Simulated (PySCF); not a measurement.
PySCF was given this input:
```python
from pyscf import gto, scf, dft

mol = gto.Mole()
mol.atom = '''
    F     1.28249365   -1.06843622   -0.11172530
    Ge   -0.00000000   -0.00000000   -0.00000000
    F     0.58041552    1.56903814    0.00809899
    F    -1.01772117   -0.21135552   -1.31087792
    F    -0.84518800   -0.28924641    1.41450423
'''
mol.basis = 'cc-pvdz'
mol.verbose = 4
mol.build()

mf = dft.RKS(mol)
mf.xc = 'm06'
mf.kernel()
mf.analyze()
```

Task: What nuclear repulsion energy does M06/cc-pVDZ run with PySCF give?

Result: 458.5272 Eh

Task: Estimate the HOMO energy that M06/cc-pVDZ returns for this input.

Result: -12.62 eV

Task: What is the computed HOMO-LUMO gap (M06/cc-pVDZ)?

Result: 10.85 eV

Task: Estimate the number of basis functions that M06/cc-pVDZ returns for this input.

Result: 83

Task: Predict the total energy from M06/cc-pVDZ.

Result: -2476.3051 Eh
